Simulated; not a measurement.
Input (PBE/def2-TZVPD):

Input:
```yaml
crystal:
  periodic: [false, false, false]
  atoms:
    - {symbol: Bi, position_ang: [0.11208710, -0.62633752, 0.77367491]}
    - {symbol: I, position_ang: [2.05489889, 0.86234499, -0.61513851]}
    - {symbol: I, position_ang: [-2.23043152, 0.11852320, -0.59646559]}
basis:
  gaussian:
    orbitals: def2-TZVPD
hamiltonian:
  xc: {name: PBE}
total_charge: 1
```

Output:

```
Functional definition: PBE
integrals: 0.10 GiB planned
1201 factors; their error is unknown
mean field: 0.66 GiB planned
mean field evaluation 1: about -22033.9905 eV, gradient 3.4e1 eV
mean field evaluation 2: about -21994.1878 eV, gradient 1.1e2 eV
mean field evaluation 4: about -22037.3458 eV, gradient 1.4e1 eV
mean field evaluation 8: about -22037.9520 eV, gradient 6.4e-2 eV
mean field evaluation 16: about -22037.9345 eV, gradient 1.0e-4 eV
mean field evaluation 32: about -22032.3619 eV, gradient 3.1e0 eV
mean field -22037.93450244 eV, -809.8791551163 hartree, gradient 6.7e-6 eV, S^2 0.000000; 3 other end points of the search recorded, 0 dependent functions left out
reference -22037.93453932 eV, -809.8791564714 hartree; 36, 36 occupied and 138, 138 virtual orbitals, 1201 factors
Total energy: -22037.93453932 eV, -809.8791564714 hartree
```

This state (charge 1, singlet) is run at the relaxed geometry of the species with charge 0 and multiplicity 2.
